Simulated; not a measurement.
[CuCl(CO)]4 cubane (Cu₄C₄Cl₄O₄). The state is a singlet with charge 0. Geometry r2SCAN-D4/def2-SVP.

```
atom   x (Å)   y (Å)   z (Å)
 Cu1   0.080  -1.657   0.983
  C2   0.157  -3.218   1.905
  O3   0.206  -4.201   2.482
 Cl4   2.101  -0.693   0.110
 Cu5   0.681  -0.279  -1.783
  C6   1.320  -0.536  -3.461
  O7   1.722  -0.693  -4.517
 Cl8  -1.226  -1.528  -1.028
 Cu9  -1.826   0.604  -0.097
 C10  -3.548   1.168  -0.187
 O11  -4.632   1.520  -0.242
Cl12  -0.779   0.318   2.046
Cu13   1.071   1.330   0.895
 C14   2.070   2.586   1.743
 O15   2.690   3.379   2.280
Cl16  -0.089   1.901  -1.129
```

LC-ωPBE has ω = 0.4 bohr⁻¹. Single mean-field runs in def2-TZVP are fitted with def2-universal-jkfit.

Estimate the orbital energies around the gap (eV) with PBE-D4/def2-TZVP, PBE0-D4/def2-SVP, PBE0-D4/def2-TZVP, BHLYP-D4/def2-TZVP, LC-ωPBE/def2-TZVP.


| orbital | PBE-D4/def2-TZVP | PBE0-D4/def2-SVP | PBE0-D4/def2-TZVP | BHLYP-D4/def2-TZVP | LC-ωPBE/def2-TZVP |
| --- | --- | --- | --- | --- | --- |
| HOMO−13 | -7.10 | -8.66 | -8.91 | -10.74 | -11.59 |
| HOMO−12 | -7.10 | -8.66 | -8.91 | -10.74 | -11.59 |
| HOMO−11 | -7.05 | -8.49 | -8.72 | -10.41 | -11.46 |
| HOMO−10 | -7.05 | -8.42 | -8.66 | -10.09 | -11.35 |
| HOMO−9 | -7.03 | -8.42 | -8.66 | -10.09 | -11.35 |
| HOMO−8 | -6.52 | -7.81 | -8.01 | -9.46 | -10.60 |
| HOMO−7 | -6.52 | -7.81 | -8.01 | -9.46 | -10.60 |
| HOMO−6 | -6.52 | -7.81 | -8.01 | -9.46 | -10.60 |
| HOMO−5 | -6.32 | -7.69 | -7.89 | -9.24 | -10.45 |
| HOMO−4 | -6.32 | -7.69 | -7.89 | -9.24 | -10.45 |
| HOMO−3 | -6.32 | -7.69 | -7.89 | -9.24 | -10.45 |
| HOMO−2 | -5.89 | -7.16 | -7.34 | -8.65 | -9.84 |
| HOMO−1 | -5.89 | -7.16 | -7.34 | -8.65 | -9.84 |
| HOMO | -5.89 | -7.16 | -7.34 | -8.64 | -9.83 |
| LUMO | -2.73 | -1.55 | -1.74 | -0.67 | 0.65 |
| LUMO+1 | -2.73 | -1.55 | -1.74 | -0.67 | 0.65 |
| LUMO+2 | -2.73 | -1.55 | -1.74 | -0.67 | 0.65 |
| LUMO+3 | -2.58 | -1.40 | -1.55 | -0.41 | 0.92 |
| LUMO+4 | -2.58 | -1.40 | -1.55 | -0.41 | 0.92 |
| LUMO+5 | -2.58 | -1.40 | -1.55 | -0.41 | 0.92 |

Wall times with 16 atoms in the input: PBE0-D4/def2-TZVP single point, 6.5 s; BHLYP-D4/def2-TZVP single point, 9.5 s; PBE-D4/def2-TZVP single point, 12 s; PBE0-D4/def2-SVP single point, 13 s; LC-wPBE/def2-TZVP single point, 14 s. They ran on one NVIDIA H100 GPU, with 2 threads of AMD EPYC 7R13. Launch command: `dft run in.yaml --threads 2 --pin off --events-out ev --progress --plain --max-ram 32768MiB --backend cuda --devices 0, --max-vram 18GiB`. This isn't a like-for-like benchmark. The hosts and some GPUs were shared with other jobs. The program was a development build.
